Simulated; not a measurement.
Values are calculated unless marked as measured or tabulated.
Cf+, configuration [Rn] 5f9 7s1 7p1 (not the ground configuration).

Code: a radial shooting solver on a logarithmic mesh with Libxc functionals. Model: scalar-relativistic Kohn-Sham, PBE, spin-polarised, spherical densities, finite nucleus; open shells are filled with parallel spins first (spin-orbit coupling, left out, can overturn this in heavy ions); Fermi nuclear charge, rms radius 5.84 fm (estimated from 0.836 A^(1/3) + 0.57 fm).

Energy parts (hartree):
| part | energy |
|---|---|
| total | -32912.5684 |
| kinetic | 39784.1057 |
| electron-nucleus | -84260.3266 |
| Hartree | 12093.1058 |
| exchange-correlation | -529.4533 |

Orbitals (lengths in bohr, moments of r in powers of bohr; r(max) is where P^2 peaks):
| orbital | occ. | eigenvalue (hartree) | <1/r> | r(max) |
|---|---|---|---|---|
| 1s up | 1 | -4979.548 | 138.0 | 0.007212 |
| 1s down | 1 | -4979.547 | 138.0 | 0.007212 |
| 2s up | 1 | -954.8232 | 32.58 | 0.04370 |
| 2s down | 1 | -954.8221 | 32.58 | 0.04370 |
| 2p up | 3 | -774.7617 | 26.21 | 0.03806 |
| 2p down | 3 | -774.7606 | 26.21 | 0.03806 |
| 3s up | 1 | -246.2988 | 11.93 | 0.1242 |
| 3s down | 1 | -246.2740 | 11.94 | 0.1242 |
| 3p up | 3 | -197.0322 | 10.16 | 0.1286 |
| 3p down | 3 | -197.0060 | 10.17 | 0.1286 |
| 3d up | 5 | -158.2967 | 9.355 | 0.1055 |
| 3d down | 5 | -158.2760 | 9.355 | 0.1055 |
| 4s up | 1 | -65.39045 | 5.229 | 0.2757 |
| 4s down | 1 | -65.37453 | 5.228 | 0.2758 |
| 4p up | 3 | -49.33269 | 4.521 | 0.2978 |
| 4p down | 3 | -49.31948 | 4.520 | 0.2978 |
| 4d up | 5 | -34.58593 | 4.080 | 0.3003 |
| 4d down | 5 | -34.57111 | 4.080 | 0.3003 |
| 4f up | 7 | -19.48757 | 3.742 | 0.2576 |
| 4f down | 7 | -19.46386 | 3.742 | 0.2577 |
| 5s up | 1 | -15.32558 | 2.405 | 0.5639 |
| 5s down | 1 | -15.25003 | 2.411 | 0.5632 |
| 5p up | 3 | -10.22108 | 2.053 | 0.6299 |
| 5p down | 3 | -10.12410 | 2.059 | 0.6289 |
| 5d up | 5 | -5.23303 | 1.722 | 0.7040 |
| 5d down | 5 | -5.11889 | 1.727 | 0.7023 |
| 5f up | 7 | -0.69965 | 1.179 | 0.8651 |
| 5f down | 2 | -0.58649 | 1.166 | 0.8638 |
| 6s up | 1 | -2.59424 | 1.032 | 1.180 |
| 6s down | 1 | -2.49021 | 1.023 | 1.184 |
| 6p up | 3 | -1.37244 | 0.8062 | 1.423 |
| 6p down | 3 | -1.29361 | 0.7958 | 1.433 |
| 7s up | 1 | -0.45144 | 0.3762 | 2.952 |
| 7s down | 0 | -0.39369 | 0.3805 | 2.955 |
| 7p up | 1 | -0.26163 | 0.2799 | 3.923 |

The highest occupied level is 7p up at -7.119 eV. The configuration is held as typed, so some empty levels lie below it. Spin moment in Bohr magnetons: 7. The density falls to 0.001 e/bohr^3 at r = 5.03 bohr. Summed over all electrons, <r^2> = 83.97 bohr^2, which gives a Langevin (diamagnetic) susceptibility term of -66.5 x 10^-6 cm^3/mol. The spin density at the nucleus is 320.3 e/bohr^3 (1s 0.8, 2s -2.5, 3s -21.5, 4s 20.7, 5s -75.1, 6s 59.7, 7s 338.3). The electron density at the nucleus is 1.149e+07 e/bohr^3 (large components only).

Time and hardware: the run behind this took 0.4 s (wall time) on one thread (processor not recorded).
